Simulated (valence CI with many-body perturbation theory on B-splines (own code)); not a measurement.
## Basis-set convergence for Rn81+

Calculated by valence CI with perturbative core correlation (CI+MBPT): three valence electrons over a frozen Dirac-Fock core [He], a basis of 9 s, 9 p, 8 d, 6 f, 3 g, 1 h functions for each j, with the one-electron correlation potential Σ1 (screened to all orders), the two-electron term Σ2, the three-electron term Σ3, Breit, model QED; selected single and double excitations, second order for the rest, scaled by the run's own slope (own B-spline code, finite nucleus).

No measured spectrum was set against this ion. As an estimate, large intervals hold to a few tenths of a per cent, small ones and those within an open d or f shell to about a per cent.

The reference run has the lowest level (2s^2 2p1/2) J=1/2 and an ionisation energy of 26822.0 eV. Its largest variational space holds 8417 state functions.

Levels are named by their leading jj configuration (3d3/2^4 stands for four electrons in 3d with j = 3/2), which in mixed levels can hold well under half, so a name can repeat and another be missing. Letters in brackets count levels of one name in rising energy.

Changed runs:
A. basis 6 s, 6 p, 5 d, 3 f, 1 g
B. basis 5 s, 5 p, 4 d, 2 f

Excitation energies of the reference run in eV, and shifts in cm⁻¹:

| Level | Reference | A | B |
| --- | --- | --- | --- |
| (2s 2p1/2^2) J=1/2 | 356.3 | -133 | -447 |
| (2s^2 2p3/2) J=3/2 | 2948.6 | +152 | +10 |
| (2s 2p1/2 2p3/2) J=3/2 [a] | 3201.8 | -57 | -712 |
| (2s 2p1/2 2p3/2) J=5/2 | 3244.8 | +380 | +73 |
| (2s 2p1/2 2p3/2) J=1/2 | 3337.8 | +222 | -42 |
| (2s 2p1/2 2p3/2) J=3/2 [b] | 3338.7 | +307 | +229 |
| (2p1/2^2 2p3/2) J=3/2 | 3704.3 | -95 | -549 |
| (2s 2p3/2^2) J=5/2 | 6168.2 | +253 | -342 |
| (2s 2p3/2^2) J=1/2 | 6303.5 | +139 | -156 |
| (2s 2p3/2^2) J=3/2 | 6304.0 | +334 | +114 |
| (2p1/2 2p3/2^2) J=3/2 | 6590.2 | +63 | -657 |
| (2p1/2 2p3/2^2) J=5/2 | 6612.0 | +344 | -11 |
| Ionisation energy (eV) | 26822.0 | +0.021 | -0.049 |

Cost: 3 timed runs behind this needed 2.8 to 7.6 s of wall time each, on one thread of Intel Xeon 6975P-C (Granite Rapids). The hosts were shared with other jobs.
